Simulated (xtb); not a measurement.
The xtb input:
```
$ xtb mol.xyz --gfn 2 --chrg 2 --uhf 1 --json

# file mol.xyz
5

O     -0.00000000    -0.00000000    -2.10876780
B     -0.00000000    -0.00000000    -0.93082013
B      0.00000000     0.00000000     0.70046662
O      0.00000000     0.00000000     1.89489479
H      0.00000000     0.00000000     2.86275160
```

Question: What does this run give for the total energy, partial charges in atom order?

Answer: 
The total energy is -9.8472 Eh and the partial charges in atom order is O1 0.33, B2 0.49, B3 0.54, O4 0.09, H5 0.55.
